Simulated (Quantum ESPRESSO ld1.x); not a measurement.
Values are calculated unless marked as measured or tabulated.
Md2+, 99 electrons, occupied as [Hg] 5f13 6p5.5 6d0.5 (fractional occupations, a model configuration). Level of theory: Dirac Kohn-Sham, LDA (Slater exchange, VWN5 correlation), spin-unpolarised, spherical densities, point nucleus; open shells are shared between the two j in proportion to 2j + 1 (ld1.x of Quantum ESPRESSO 7.5).

X-ray form factor f0, the Fourier transform of the density (f0(0) = 99):

sin(theta)/lambda (1/angstrom)  f0 (electrons)
0.05                                    98.025
0.1                                     95.305
0.15                                    91.335
0.2                                     86.671
0.25                                    81.779
0.3                                     76.982
0.4                                     68.318
0.5                                     61.142
0.6                                     55.262
0.8                                     46.267
1                                       39.692
1.25                                    33.454
1.5                                     28.434
2                                       20.773

Cost: the calculation behind this needed 1.8 s of wall time on one thread (processor not recorded).
